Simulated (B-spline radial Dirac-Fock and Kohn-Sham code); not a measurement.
## Photoemission from Md at 2600 eV, detector at θ = 30°, φ = 0°

System: neutral mendelevium in the configuration [Rn] 5f13 7s2. Calculated with a radial B-spline solver, using Dirac-Hartree-Slater photoionisation with a Latter tail; cross sections with all multipoles, angular parameters from the dipole term and its interference with E2. Thresholds are orbital energies of the model. For linearly polarised light dσ/dΩ = σ/(4π) [1 + β P₂(cos θ) + (δ + γ cos²θ) sin θ cos φ], with θ from the polarisation vector and φ the angle between the beam and the projection of the electron momentum on the plane normal to the polarisation. The dipole factor is 1 + βP₂ and the non-dipole term is the rest of the bracket. Open shells are filled statistically over j.

Input of the calculation (task.json; shells as n, l, electrons):

```json
{"items": [{
  "Z": 101,
  "q": 0,
  "cfg": [[1, 0, 2], [2, 0, 2], [2, 1, 6], [3, 0, 2], [3, 1, 6], [3, 2, 10], [4, 0, 2], [4, 1, 6], [4, 2, 10], [4, 3, 14], [5, 0, 2], [5, 1, 6], [5, 2, 10], [5, 3, 13], [6, 0, 2], [6, 1, 6], [7, 0, 2]],
  "A": 258,
  "rrms": 5.8921,
  "do": "xps",
  "hv": [53.1, 61.2, 70.7, 77.5, 98.0, 100, 154.0, 155.0, 172.0, 200, 295.0, 300, 370.0, 373.0, 600, 649.0, 1040.0, 1253.6, 1750.0, 2600.0, 2810.0, 3340.0, 4910.0, 6000, 6270.0, 8047.8, 9251.7, 9920.0, 9950.0, 10700.0]
}]}
```

Command: `python xray2_run.py task.json out`

| subshell | threshold (eV) | σ (kb) | β | γ | δ | dipole factor | non-dipole term | dσ/dΩ (kb/sr) |
| --- | --- | --- | --- | --- | --- | --- | --- | --- |
| 4s | 1997.1 | 13.4 | 1.25 | 1.13 | 0.010 | 1.782 | +0.427 | 2.36 |
| 4p1/2 | 1806.6 | 12.7 | 0.91 | 0.91 | 0.081 | 1.567 | +0.382 | 1.97 |
| 4p3/2 | 1403.4 | 57.9 | 1.07 | 0.42 | 0.028 | 1.670 | +0.172 | 8.49 |
| 4d3/2 | 1099.7 | 82.0 | 0.91 | 0.03 | 0.012 | 1.570 | +0.019 | 10.4 |
| 4d5/2 | 1028.1 | 119 | 1.19 | -0.01 | 0.010 | 1.743 | 0.000 | 16.5 |
| 4f5/2 | 626.5 | 103 | 1.03 | 0.16 | 0.085 | 1.645 | +0.103 | 14.4 |
| 4f7/2 | 606.3 | 129 | 1.04 | 0.18 | 0.086 | 1.648 | +0.112 | 18.1 |
| 5s | 463.8 | 5.09 | 1.46 | 0.80 | 0.000 | 1.913 | +0.301 | 0.897 |
| 5p1/2 | 383.6 | 4.97 | 1.48 | 0.67 | -0.021 | 1.923 | +0.240 | 0.856 |
| 5p3/2 | 277.5 | 16.8 | 1.38 | 0.24 | -0.008 | 1.862 | +0.086 | 2.60 |
| 5d3/2 | 159.1 | 18.1 | 1.20 | -0.03 | 0.005 | 1.752 | -0.009 | 2.51 |
| 5d5/2 | 143.3 | 25.5 | 1.39 | -0.05 | 0.007 | 1.871 | -0.014 | 3.76 |
| 5f5/2 | 12.28 | 10.3 | 1.14 | 0.25 | 0.080 | 1.710 | +0.133 | 1.51 |
| 5f7/2 | 9.91 | 12.4 | 1.13 | 0.27 | 0.081 | 1.704 | +0.143 | 1.83 |
| 6s | 66.32 | 1.09 | 1.49 | 0.73 | -0.001 | 1.933 | +0.272 | 0.191 |
| 6p1/2 | 41.96 | 0.902 | 1.54 | 0.57 | -0.024 | 1.964 | +0.203 | 0.156 |
| 6p3/2 | 25.45 | 2.43 | 1.42 | 0.20 | -0.010 | 1.890 | +0.071 | 0.379 |
| 7s | 5.70 | 0.0804 | 1.50 | 0.72 | -0.002 | 1.935 | +0.268 | 0.0141 |
